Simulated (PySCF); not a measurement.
Molecule: SMILES CC(C)[SiH3], C$_{3}$H$_{10}$Si.

Mapped SMILES: `[CH3:1][CH:2]([CH3:3])[SiH3:4]`. Each H is labelled by its parent atom.

Spin–spin couplings on one PBE0-D3(BJ)/def2-SVP geometry, PySCF, gas phase, non-relativistic, equivalent pairs averaged (spin–dipole term only in couplings to heteroatoms); isotopes 29Si, 1H, 13C; basis pcJ-1.

Q: How do the couplings (Hz) change with the functional? Times are CPU seconds on shared hosts with different chips, so compare them loosely.

A: 
| functional | functions | 1J(Si4,H(Si4)) | 1J(C1,H(C1)) | 1J(C2,H(C2)) | 1J(C2,Si4) | 1J(C1,C2) | 2J(H(C1),H(C1)) | 2J(Si4,H(C2)) | core-s |
| --- | --- | --- | --- | --- | --- | --- | --- | --- | --- |
| HF | 212 | -237.8 | 160.2 | 154.0 | -103.7 | 61.3 | -28.8 | 22.2 | 16 |
| LDA | 212 | -164.0 | 101.0 | 99.0 | -30.8 | 19.5 | -8.8 | 2.8 | 13 |
| PBE | 212 | -181.8 | 121.2 | 117.5 | -41.9 | 28.0 | -12.5 | 4.8 | 18 |
| KT2 | 212 | -208.2 | 127.2 | 123.4 | -36.6 | 19.7 | -17.2 | 6.2 | 18 |
| B3LYP | 212 | -203.1 | 132.8 | 128.0 | -53.4 | 34.1 | -14.1 | 6.4 | 32 |
| PBE0 | 212 | -189.5 | 125.1 | 121.2 | -52.0 | 32.7 | -14.6 | 7.6 | 20 |
| B97-2 | 212 | -200.4 | 119.6 | 114.9 | -59.7 | 32.1 | -12.6 | 6.6 | 20 |
| BHandHLYP | 212 | -214.9 | 142.7 | 137.2 | -67.8 | 42.4 | -17.2 | 10.1 | 22 |
| CAM-B3LYP | 212 | -198.9 | 130.1 | 125.3 | -55.1 | 34.2 | -14.4 | 7.6 | 28 |

Hardware used for the timed runs behind this: one thread of Arm Neoverse V2 (where recorded). Some machines were shared with other jobs.
